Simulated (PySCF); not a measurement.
cobalt atom (Co), quartet.

Input for PySCF:
```python
from pyscf import gto, scf

mol = gto.M(
    atom='''
Co    0.00000000    0.00000000    0.00000000
''',
    basis='6-31g',
    spin=3,
    verbose=4,
)

mf = scf.UHF(mol)
mf = mf.density_fit(auxbasis='def2-universal-jkfit')
mf.kernel()
```

Question: What does this run give for the <S^2>, number of basis functions?

Answer: 
| Quantity | Result |
|---|---|
| <S^2> | 3.750 |
| number of basis functions | 27 |

These values belong to the state on which the SCF converged, which isn't shown to be the lowest.
